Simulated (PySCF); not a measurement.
NICS in rings of unrelated molecules.

Probes without a nucleus sit at each ring's centroid and 1 Å off its mean plane on both sides; NICS is minus the shielding there, NICSzz its component along the normal. Level: GIAO PBE0/pcSseg-1 (PySCF, non-relativistic, gas phase) on the GFN2-xTB geometries, one conformer each. Atom numbers follow the mapped SMILES.

Question: Order these rings by mean NICS(1)zz, lowest (most negative) first (ppm).
A. ring C2–C3–C5–C6–C7–C8 in `[OH:1][c:2]1[c:3]([F:4])[cH:5][cH:6][cH:7][c:8]1[F:9]`
B. ring C5–C7–C8–O9–C10 in `[F:1][C:2]([F:3])([F:4])[C@:5]1([F:6])[CH:7]=[CH:8][O:9][CH2:10]1`
C. ring N2–C3–P4–C5–N7 in `[CH3:1][n:2]1[cH:3][p:4][c:5]([SiH3:6])[n:7]1`
D. ring C1–C2–C3–C4–C5–C6 in `[cH:1]1[cH:2][cH:3][c:4]2[c:5]([cH:6]1)[CH2:7][CH2:8]2`
E. ring C3–C4–C5–C6–S11 in `[CH3:1][O:2][c:3]1[cH:4][cH:5][c:6]([S:7]([CH3:8])(=[O:9])=[O:10])[s:11]1`
F. ring Si2–C3–C4–Si5–O7 in `[OH:1][Si@@H:2]1[CH2:3][CH2:4][Si@H:5]([OH:6])[O:7]1`
G. ring C2–O3–Si4–O5–Si6–O7 in `[CH3:1][CH:2]1[O:3][SiH2:4][O:5][SiH2:6][O:7]1`

Answer: C (-31.0), D (-28.5), A (-26.0), E (-21.8), B (-5.0), F (-1.5), G (2.9).

| SMILES | ring | NICS(0) | NICS(1) | NICS(1)zz | HOMA | rms pucker (Å) | ring atoms with four or more neighbours |
| --- | --- | --- | --- | --- | --- | --- | --- |
| Cn1cpc([SiH3])n1 | 5-membered ring with 2 N and P; formal bonds all aromatic | -12.8 | -12.9 | -31.0 | 0.83 | 0.00 | 0 |
| c1ccc2c(c1)CC2 | 6-membered carbocycle; formal bonds all aromatic | -9.0 | -11.3 | -28.5 | 0.97 | 0.00 | 0 |
| Oc1c(F)cccc1F | 6-membered carbocycle; formal bonds all aromatic | -12.8 | -11.4 | -26.0 | 0.99 | 0.00 | 0 |
| COc1ccc(S(C)(=O)=O)s1 | 5-membered ring with S; formal bonds all aromatic | -12.9 | -10.2 | -21.8 | 0.78 | 0.00 | 0 |
| FC(F)(F)[C@]1(F)C=COC1 | 5-membered ring with O; formal bonds 1 double, 4 single | -4.9 | -3.3 | -5.0 | – | 0.01 | 2 |
| O[Si@@H]1CC[Si@H](O)O1 | 5-membered ring with O and 2 Si; formal bonds all single | -4.4 | -2.9 | -1.5 | – | 0.13 | 4 |
| CC1O[SiH2]O[SiH2]O1 | 6-membered ring with 3 O and 2 Si; formal bonds all single | -2.0 | -0.1 | 2.9 | – | 0.11 | 3 |

NICS(0) gives another order. The isotropic NICS(1) gives another order. Over the 4 rings with a HOMA value its correlation coefficient with NICS(1)zz is -0.29. HOMA uses Krygowski's 1993 parameters; it is left out where a ring has a four-coordinate atom, a triple bond, no multiple bond or a kind of bond without parameters. NICS(1) and NICS(1)zz are means over the two faces.

Cost: 7 timed runs behind this (PBE0/pcSseg-1 NMR shielding; inputs of 13 to 19 atoms) needed 21 s to 3.3 min of wall time each (median 35 s), on one thread of various Arm Neoverse and Intel Xeon processors (where recorded). Some hosts were shared with other jobs.
